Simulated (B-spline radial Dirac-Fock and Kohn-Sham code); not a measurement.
# Magnetic form factor of the 4f shell of Fm⁵⁰⁺

System: fermium as Fm⁵⁰⁺, [Kr] 4d10 4f4.

Method: Dirac-Fock orbitals of the configuration average with a finite nucleus. Computed with a radial atomic solver. ⟨j_K⟩ is the integral of the 4f radial density with the spherical Bessel function j_K(4πsr), s = sin θ/λ.

Hund's rules give S = 2, L = 6, J = 4 for 4f4, so g = 0.600, and the dipole approximation is F = ⟨j0⟩ + C₂⟨j2⟩ with C₂ = (2 − g)/g = 2.333.

```tsv
s (Å⁻¹)	⟨j0⟩	⟨j2⟩	⟨j4⟩	⟨j6⟩	F (dipole)
0	1.0000	0.0000	0.0000	0.0000	1.0000
0.05	0.9985	0.0006	0.0000	0.0000	0.9999
0.1	0.9940	0.0024	0.0000	0.0000	0.9996
0.15	0.9866	0.0053	0.0000	0.0000	0.9991
0.2	0.9764	0.0094	0.0000	0.0000	0.9983
0.25	0.9633	0.0146	0.0001	0.0000	0.9973
0.3	0.9475	0.0208	0.0002	0.0000	0.9960
0.35	0.9292	0.0279	0.0003	0.0000	0.9943
0.4	0.9085	0.0359	0.0005	0.0000	0.9923
0.45	0.8856	0.0446	0.0008	0.0000	0.9898
0.5	0.8606	0.0541	0.0012	0.0000	0.9868
0.6	0.8052	0.0745	0.0024	0.0001	0.9792
0.7	0.7440	0.0964	0.0043	0.0001	0.9689
0.8	0.6787	0.1187	0.0069	0.0003	0.9557
0.9	0.6110	0.1406	0.0105	0.0005	0.9392
1	0.5426	0.1613	0.0149	0.0009	0.9191
1.1	0.4749	0.1802	0.0203	0.0014	0.8954
1.2	0.4093	0.1966	0.0266	0.0022	0.8680
1.4	0.2885	0.2206	0.0413	0.0046	0.8032
1.6	0.1863	0.2319	0.0578	0.0085	0.7272
```

Radial moments of the shell: ⟨r²⟩ = 0.08112, ⟨r⁴⟩ = 0.01036, ⟨r⁶⟩ = 0.001922 in powers of bohr.
